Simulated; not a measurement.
Reaction R1 → 2 P1, each structure at its B3LYP-D3(BJ)/def2-TZVP stationary point, reached from a drawn start (curvature not checked).
P1: H2O (SMILES O), charge 0, multiplicity 1.
R1, H4O2 (SMILES O.O) (charge 0, multiplicity 1, Z-matrix in Å and degrees):
```
O
H 1 0.9636
H 1 0.9636 2 105.72
H 1 1.9316 2 109.24 3 -117.44
O 4 0.9707 1 172.70 2 57.60
H 5 0.9617 4 105.40 1 180.00
```

P less R. No zero-point or thermal terms. One arrangement of each flexible species, with no search for the lowest. No counterpoise correction.

Correlated levels freeze the cores.

Programs: an electronic-structure code. Each number belongs to the level named beside it.

Total energies in hartree:

| structure | PBE/def2-TZVPPD | B3LYP/def2-TZVPPD | CCSD(T)/aug-cc-pVQZ |
|---|---|---|---|
| P1 | -76.383563 | -76.469448 | -76.363535 |
| R1 | -152.775200 | -152.946129 | -152.735180 |

Question: Work out the reaction energy at each level in kJ/mol (1 hartree = 2625.49964 kJ/mol), and say how far PBE/def2-TZVPPD lies from CCSD(T)/aug-cc-pVQZ.

Answer: 
- PBE/def2-TZVPPD: 2 × (-76.383563) − (-152.775200) = 0.008074 hartree = 21.2 kJ/mol
- B3LYP/def2-TZVPPD: 2 × (-76.469448) − (-152.946129) = 0.007233 hartree = 19.0 kJ/mol
- CCSD(T)/aug-cc-pVQZ: 2 × (-76.363535) − (-152.735180) = 0.008110 hartree = 21.3 kJ/mol
PBE/def2-TZVPPD less CCSD(T)/aug-cc-pVQZ: -0.1 kJ/mol. CCSD(T)/aug-cc-pVQZ is the level counted from, the highest shown, and no exact or measured value.
